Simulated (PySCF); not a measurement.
Predicted microwave data (PySCF, PBE0-D3(BJ)/def2-SVP geometry optimisation, gas phase) for one isomer of C4H11AlO:

| Item | Value |
| --- | --- |
| Rotational constants | A = 6124, B = 1791, C = 1512 MHz |
| Dipole components | \|μa\| = 6.24 D, \|μb\| = 0.04 D, \|μc\| = 0.32 D |
| Inertial defect | -30.33 u·Å² |
| κ | -0.88 |

Question: Which structure is it? (One computed conformer of each.)
A. `[CH3:1][CH2:2][CH2:3][CH2:4][O:5][AlH2:6]` with C1–C2–C3–C4 66°, C2–C3–C4–O5 -67°, C3–C4–O5–Al6 -31°, C4–O5–Al6–H 164° and -20°
B. `[AlH3-:1][O+:2]1[CH2:3][CH2:4][CH2:5][CH2:6]1` with Al1–O2–C3–C4 -165°, O2–C3–C4–C5 32°, C3–C4–C5–C6 -39°, C4–C5–C6–O2 31°
C. `[CH2:1]=[CH:2][AlH2-:3][O+:4]([CH3:5])[CH3:6]` with C1–C2–Al3–O4 -105°, C2–Al3–O4–C5 52°

Answer: B. It is [AlH3-][O+]1CCCC1, an asymmetric top, point group C1. The candidates at the same level (rigid rotor, commonest isotopes):

```
               SMILES  A (MHz)  B (MHz)  C (MHz)  μa (D)  μb (D)  μc (D)  Δ (u·Å²)  point group           rotor
C=[CH][AlH2-][O+](C)C     4826     1583     1306    3.78    3.19    0.59    -36.97           C1  asymmetric top
        CCCC[O][AlH2]     3798     2080     1539    1.41    0.09    0.51    -47.59           C1  asymmetric top
    [AlH3-][O+]1CCCC1     6124     1791     1512    6.24    0.04    0.32    -30.33           C1  asymmetric top
```

`CCCC[O][AlH2]` has A 38 % too low; `C=[CH][AlH2-][O+](C)C` has A 21 % too low. No structure here is proved a minimum.

Timing: 3 timed runs behind this (PBE0-D3(BJ)/def2-SVP geometry optimisation; inputs of 17 atoms) took 2.3 to 4.2 min of wall time each, on one thread (processor not recorded).
